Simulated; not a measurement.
Program: an electronic-structure code.

Input:

```yaml
crystal:
  periodic: [false, false, false]
  atoms:
    - { symbol: B, position_ang: [0.0, 0.0, 0.0] }
    - { symbol: Cl, position_ang: [0.0, 0.0, 2.11] }
    - { symbol: "N", position_ang: [1.3423, 0.0, -0.775] }
    - { symbol: H, position_ang: [1.8089, -0.9179, -1.0268] }
    - { symbol: H, position_ang: [1.7937, 0.9179, -1.0532] }
    - { symbol: "N", position_ang: [-1.3423, 0.0, -0.775] }
    - { symbol: H, position_ang: [-2.0112, -0.8164, -0.6764] }
    - { symbol: H, position_ang: [-1.5914, 0.8164, -1.4036] }
    - { symbol: H, position_ang: [0.0, 0.0, 3.78] }
magnetization:
  spin_polarized: true
  initial_magnetization: 1
basis:
  gaussian: { orbitals: def2-SVP }
hamiltonian:
  xc: b3lyp
  dispersion: d4
neb:
  order_check: false
  images: 5
  f_tol: 0.05
  max_iterations: 8
  final_atoms:
    - { symbol: B, position_ang: [0.0, 0.0, 0.0] }
    - { symbol: Cl, position_ang: [0.0, 0.0, 2.11] }
    - { symbol: "N", position_ang: [1.3423, 0.0, -0.775] }
    - { symbol: H, position_ang: [1.8089, -0.9179, -1.0268] }
    - { symbol: H, position_ang: [1.7937, 0.9179, -1.0532] }
    - { symbol: "N", position_ang: [-1.3423, 0.0, -0.775] }
    - { symbol: H, position_ang: [-2.0112, -0.8164, -0.6764] }
    - { symbol: H, position_ang: [-1.5914, 0.8164, -1.4036] }
    - { symbol: H, position_ang: [0.0, 0.0, 3.78] }
  initial_path: idpp
```

Command:

```bash
$ dft run input.yaml --threads 2 --pin off --max-ram 3072MiB --backend cpu --events-out ev --progress --plain --runs-dir out
```

Question: What happens when this is run?

Answer: The program refused the input.

```
Error: invalid value for `neb.final_atoms`: is identical to crystal.atoms — the two endpoints must differ for a path to exist
```

The B3LYP-D4/def2-SVP path search behind this (9 atoms in its input) lasted 0.04 s of wall time on 2 threads of Arm Neoverse N1. The host was shared with other jobs. The program was a development build.
